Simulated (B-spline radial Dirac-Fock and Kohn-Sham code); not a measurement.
Magnetic form factor of the 5f shell of Cm⁴⁺

System: the Cm⁴⁺ ion in the configuration [Rn] 5f6, inside a Watson sphere of charge -4 and radius 2.7 Å (a model of the Madelung potential; inside it an electron's potential energy is raised by 21.3 eV).

Input of the calculation (task.json; shells as n, l, electrons):

```json
{"items": [{
  "Z": 96,
  "q": 4,
  "cfg": [[1, 0, 2], [2, 0, 2], [2, 1, 6], [3, 0, 2], [3, 1, 6], [3, 2, 10], [4, 0, 2], [4, 1, 6], [4, 2, 10], [4, 3, 14], [5, 0, 2], [5, 1, 6], [5, 2, 10], [5, 3, 6], [6, 0, 2], [6, 1, 6]],
  "A": 247,
  "rrms": 5.8153,
  "watson": [-4, 2.7],
  "do": ["scatter"],
  "s": [0.0, 0.05, 0.1, 0.15, 0.2, 0.25, 0.3, 0.35, 0.4, 0.45, 0.5, 0.6, 0.7, 0.8, 0.9, 1.0, 1.1, 1.2, 1.4, 1.6, 1.8, 2.0, 2.5, 3.0, 3.5, 4.0, 5.0, 6.0],
  "pz": [0, 0.1, 0.2, 0.3, 0.4, 0.5, 0.6, 0.8, 1.0, 1.2, 1.4, 1.6, 1.8, 2.0, 2.5, 3.0, 4.0, 5.0, 7.0, 10.0, 15.0, 20.0, 30.0, 40.0, 60.0, 100.0],
  "hv_scatter": [2000, 5000, 10000, 17479.3, 20000, 200000, 500000, 1000000]
}]}
```

Run with: `python xray_run.py task.json out`

Calculated with a radial finite-basis atomic code, using Dirac-Fock densities. ⟨j_K⟩ is the integral of the 5f radial density with the spherical Bessel function j_K(4πsr), s = sin θ/λ.

```tsv
s (Å⁻¹)	⟨j0⟩	⟨j2⟩	⟨j4⟩	⟨j6⟩
0	1.0000	0.0000	0.0000	0.0000
0.05	0.9722	0.0110	0.0001	0.0000
0.1	0.8938	0.0414	0.0008	0.0000
0.15	0.7780	0.0837	0.0037	0.0001
0.2	0.6419	0.1289	0.0099	0.0006
0.25	0.5022	0.1689	0.0201	0.0017
0.3	0.3718	0.1985	0.0336	0.0040
0.35	0.2589	0.2153	0.0492	0.0077
0.4	0.1671	0.2196	0.0651	0.0128
0.45	0.0967	0.2133	0.0799	0.0191
0.5	0.0456	0.1989	0.0924	0.0263
0.6	-0.0100	0.1565	0.1081	0.0414
0.7	-0.0246	0.1094	0.1111	0.0547
0.8	-0.0187	0.0681	0.1038	0.0640
0.9	-0.0054	0.0365	0.0901	0.0686
1	0.0079	0.0152	0.0735	0.0689
1.1	0.0181	0.0026	0.0566	0.0656
1.2	0.0243	-0.0033	0.0412	0.0597
1.4	0.0264	-0.0035	0.0177	0.0444
1.6	0.0208	0.0025	0.0046	0.0289
```

Radial moments of the shell: ⟨r²⟩ = 1.531, ⟨r⁴⟩ = 4.315, ⟨r⁶⟩ = 20.72 in powers of bohr.
